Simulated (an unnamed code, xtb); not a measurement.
One start, two levels: H9Si4 (intended: SMILES [SiH3][Si]([SiH3])[SiH3]), all coordinates scaled by 0.88.

```xyz
13

Si    -1.8130    -0.0989     0.8220
Si    -0.1240    -0.2251    -0.3115
Si     0.4259     1.5065    -1.2328
Si     1.3644    -1.4511     0.3523
H     -2.8771    -0.1908     0.0947
H     -1.9363     1.0077     1.4780
H     -1.8815    -1.0445     1.6984
H     -0.4616     1.8697    -2.0970
H      1.5414     1.3742    -1.8666
H      0.5783     2.5277    -0.4531
H      2.5344    -0.9085     0.2975
H      1.4400    -2.5276    -0.3555
H      1.2088    -1.8396     1.5735
```
Charge 0, spin multiplicity 2.

With GFN2-xTB as run in xtb the first stationary point (minimum) lies 679.6 kJ/mol below the start; the intended bonds are there; point group C3v.

Question: What does B3LYP (VWN5)/def2-TZVP, unrestricted as run in the unnamed code give from the same start?

Answer: The same connectivity: the first stationary point (minimum) lies 613.0 kJ/mol below the start; the intended bonds are there; point group C3v.
Distances (Å): Si1–Si2 2.341, Si1–H5 1.484, Si1–H6 1.487, Si1–H7 1.484, Si2–Si3 2.341, Si2–Si4 2.341, Si3–H8 1.484, Si3–H9 1.484, Si3–H10 1.487, Si4–H11 1.484, Si4–H12 1.484, Si4–H13 1.487; angles (°): Si2–Si1–H5 109.7, Si2–Si1–H6 112.1, Si2–Si1–H7 109.7, H5–Si1–H6 108.2, H5–Si1–H7 108.9, H6–Si1–H7 108.2, Si1–Si2–Si3 116.3, Si1–Si2–Si4 116.3, Si3–Si2–Si4 116.2, Si2–Si3–H8 109.7, Si2–Si3–H9 109.7, Si2–Si3–H10 112.1, H8–Si3–H9 108.9, H8–Si3–H10 108.2 (the first ones only). GFN2-xTB: This xTB method has no spin polarisation; the multiplicity only sets the occupations.
B3LYP (VWN5): <S²> = 0.75. Bonds are judged by distance (1.2 times the sum of covalent radii, 1.32 for bridging hydrogen, 1.5 where pieces are held stiffly; atoms across a flat four-ring of two O, N, S or halogen bridges, and doubly bridged s-block atoms, are not joined).
